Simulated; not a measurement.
C2HS, SMILES `C#C[S+]` (charge 1, multiplicity 3).

Cartesian coordinates (Å):
```xyz
4

C     -0.7440     0.0048    -0.0864
C      0.5021    -0.0033     0.0585
S      2.0538    -0.0125     0.2355
H     -1.8120     0.0110    -0.2077
```
Charge +1, spin multiplicity 3.

Task: Give the CASSCF energy and the corrected energy (no core orbitals frozen) for SC-NEVPT2@CASSCF(2e,2o)/cc-pVTZ // B3LYP-D3(BJ)/def2-TZVP run with an electronic-structure code.

Result: 
```yaml
CASSCF energy: -473.4763 Ha
corrected_energy: -473.9132 Ha
```
